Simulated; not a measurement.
Reactions of `CCC(CC)C(C)C`.

Program: an electronic-structure code. Geometries: PBE0-D4/def2-TZVP. ΔE: electronic, gas phase. CBS: MP2 limit from def2 TZ/QZ plus the TZ coupled-cluster correction, frozen cores. This one scheme is used for every species. DFT in def2-TZVPP. Triplets are unrestricted, without spin–orbit coupling. For Br, Ga outer-core shells are correlated without core-valence functions, which leaves a few kJ/mol of doubt a bond. Scalar relativity is left out up to krypton. One conformer a species, not always the lowest.

| reaction | CCSD(T)/CBS(def2) (kcal/mol) |
| --- | --- |
| `CCC(CC)C(C)C` + `O[SiH2]N[SiH2]Cl` → `CN([SiH2]O)[SiH2]Cl` + `CCC(C)C(C)C` | 10.5 |
| `CCC(CC)C(C)C` → `CC(C)CC(C)(C)C` | -1.8 |
| `CCC(CC)C(C)C` + `CCCCCCCCC` → `CCCCCCCCCCC` + `CCCC(C)C` | -2.8 |
| `CCC(CC)C(C)C` + `C[SiH](O)[SiH3]` → `CO[SiH](C)[SiH3]` + `CCC(C)C(C)C` | ? |
| `CCC(CC)C(C)C` → `CCC(C)C(C)C` + `[CH2]` (triplet) | ? |
| `CCC(CC)C(C)C` + `N[SiH3]` → `CCN[SiH3]` + `CCCC(C)C` | 6.9 |
| `CCC(CC)C(C)C` + `[SH][GaH2]` → `C[S][GaH2]` + `CCC(CC)CC` | ? |
| `CCC(CC)C(C)C` + `O[SiH](Br)O[SiH3]` → `CO[SiH](Br)O[SiH3]` + `CCC(C)C(C)C` | 12.5 |
| `CCC(CC)C(C)C` + H₂ → `CCCCC` + propane | -13.5 |

Fill in the missing values. (Best estimate.)

Computed: `CCC(CC)C(C)C` + `C[SiH](O)[SiH3]` → `CO[SiH](C)[SiH3]` + `CCC(C)C(C)C`: +12.3 kcal/mol; `CCC(CC)C(C)C` → `CCC(C)C(C)C` + `[CH2]` (triplet): +103.4 kcal/mol; `CCC(CC)C(C)C` + `[SH][GaH2]` → `C[S][GaH2]` + `CCC(CC)CC`: +4.5 kcal/mol.

Largest T1 diagnostic: 0.013, for `[SH][GaH2]`.

Wall times of runs on species here (2 to 35 atoms): PBE0-D4/def2-TZVPP single point (21 runs), 0.05 to 22 s each on 2 to 11 threads, plus one NVIDIA H100 GPU for 11 of the runs; PBE0-D4/def2-TZVP vibrational analysis (8 runs), 0.15 s to 5 min each on 2 to 4 threads. They ran on various AMD EPYC, Arm Neoverse and Intel Xeon processors (where recorded). Some hosts and some GPUs were shared with other jobs. The program was a development build.
